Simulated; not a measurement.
The same hydrolysis along the group B, Al, Ga.

Gas-phase electronic energies from the program, PBE0-D4/def2-TZVP geometries. CCSD(T)/CBS adds triple-zeta CCSD(T) − MP2 to the extrapolated MP2 energy (def2 sets, frozen cores). This one scheme is used for every species. DFT in def2-TZVPP. For Ga outer-core shells are correlated without core-valence functions, which leaves a few kJ/mol of doubt a bond. Scalar relativity is left out up to krypton. One conformer a species, not always the lowest.

| reaction | CCSD(T)/def2-SVP (kJ/mol) | B2PLYP (kJ/mol) |
| --- | --- | --- |
| `N=CBN` + H₂O → `NBO` + `C=N` | -129 | -116 |
| `N=[CH][AlH][NH2]` + H₂O → `[NH2][AlH][OH]` + `C=N` | -146 | -151 |
| `N=[CH][GaH][NH2]` + H₂O → `[NH2][GaH][OH]` + `C=N` | -82 | -80 |

Give the CCSD(T)/CBS values in the same order. (Best estimate.)

The calculation gave: -108, -144, -71 kJ/mol.

Largest T1 diagnostic: 0.014, for `N=[CH][GaH][NH2]`.

Wall times of runs on species here: PBE0-D4/def2-TZVP vibrational analysis (8 runs), 0.8 s to 1.7 min each. They ran on 2 threads of various AMD EPYC and Arm Neoverse processors (where recorded), plus one NVIDIA H100 GPU for one of the runs. Some shared hosts and GPUs; development build.
